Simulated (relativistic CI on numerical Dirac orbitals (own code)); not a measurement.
**Inner-shell lines of Br¹⁰⁺**

These numbers are calculated, not measured: Dirac-Coulomb-Breit CI, KLI orbitals optimised for each configuration, QED by a radiative potential, valence Slater integrals scaled by 0.85 (own radial code, finite nucleus).

Configuration list (outside the closed core 2s2 2p6 3s2 3p6): 1s2 3d7, 1s 3d7 4p. Levels of other configurations are missing.

The table holds the strongest lines. The upper levels have an inner-shell vacancy. Auger decay, open to those above the ionisation limit, is not computed, and radiative decays to configurations outside the model are missing too. Absolute energies can be off by a few tenths of a per cent, so close lines can change order. LS names give the leading component, which can be well under half, for lower levels too. Brackets number the levels in order of energy.

| λ (Å) | Upper | Lower | A (s⁻¹) | gA (s⁻¹) |
| --- | --- | --- | --- | --- |
| 0.914099 | 1s 3d7 4p 4G°_11/2 [39] | 1s2 3d7 4F_9/2 [1] | 3.26e+13 | 3.91e+14 |
| 0.914095 | 1s 3d7 4p 2I°_13/2 [136] | 1s2 3d7 2H_11/2 [10] | 2.61e+13 | 3.65e+14 |
| 0.914076 | 1s 3d7 4p 2H°_11/2 [105] | 1s2 3d7 2G_9/2 [6] | 2.69e+13 | 3.23e+14 |
| 0.914075 | 1s 3d7 4p 4G°_9/2 [53] | 1s2 3d7 4F_7/2 [2] | 2.16e+13 | 2.16e+14 |
| 0.914068 | 1s 3d7 4p 2I°_11/2 [159] | 1s2 3d7 2H_9/2 [13] | 2.42e+13 | 2.91e+14 |
| 0.914067 | 1s 3d7 4p 2F°_7/2 [106] | 1s2 3d7 2G_9/2 [6] | 2.08e+13 | 1.66e+14 |
| 0.914063 | 1s 3d7 4p 2G°_7/2 [132] | 1s2 3d7 2G_7/2 [9] | 2.35e+13 | 1.88e+14 |
| 0.91406 | 1s 3d7 4p 4I°_9/2 [108] | 1s2 3d7 2G_9/2 [6] | 1.51e+13 | 1.51e+14 |
| 0.914057 | 1s 3d7 4p 2F°_5/2 [133] | 1s2 3d7 2G_7/2 [9] | 2.33e+13 | 1.40e+14 |
| 0.914052 | 1s 3d7 4p 2H°_9/2 [134] | 1s2 3d7 2G_7/2 [9] | 3.15e+13 | 3.15e+14 |
| 0.914048 | 1s 3d7 4p 2F°_7/2 [160] | 1s2 3d7 2D_5/2 [12] | 2.75e+13 | 2.20e+14 |
| 0.914047 | 1s 3d7 4p 2D°_5/2 [203] | 1s2 3d7 2F_7/2 [17] | 2.42e+13 | 1.45e+14 |
| 0.914035 | 1s 3d7 4p 4G°_5/2 [68] | 1s2 3d7 4F_3/2 [4] | 2.57e+13 | 1.54e+14 |
| 0.914034 | 1s 3d7 4p 2F°_7/2 [223] | 1s2 3d7 2D_5/2 [19] | 3.12e+13 | 2.50e+14 |
| 0.914027 | 1s 3d7 4p 2G°_9/2 [207] | 1s2 3d7 2F_7/2 [17] | 3.30e+13 | 3.30e+14 |
| 0.914021 | 1s 3d7 4p 2G°_7/2 [205] | 1s2 3d7 2F_5/2 [16] | 2.93e+13 | 2.34e+14 |
| 0.914004 | 1s 3d7 4p 2H°_11/2 [161] | 1s2 3d7 2H_11/2 [10] | 2.98e+13 | 3.57e+14 |
| 0.913966 | 1s 3d7 4p 2F°_7/2 [208] | 1s2 3d7 2F_7/2 [17] | 1.90e+13 | 1.52e+14 |
| 0.913956 | 1s 3d7 4p 2H°_9/2 [182] | 1s2 3d7 2H_9/2 [13] | 2.59e+13 | 2.59e+14 |
| 0.913919 | 1s 3d7 4p 2D°_5/2 [232] | 1s2 3d7 2D_5/2 [19] | 3.64e+13 | 2.18e+14 |

Run time: the run behind this needed 0.17 s of wall time on one thread (processor not recorded).
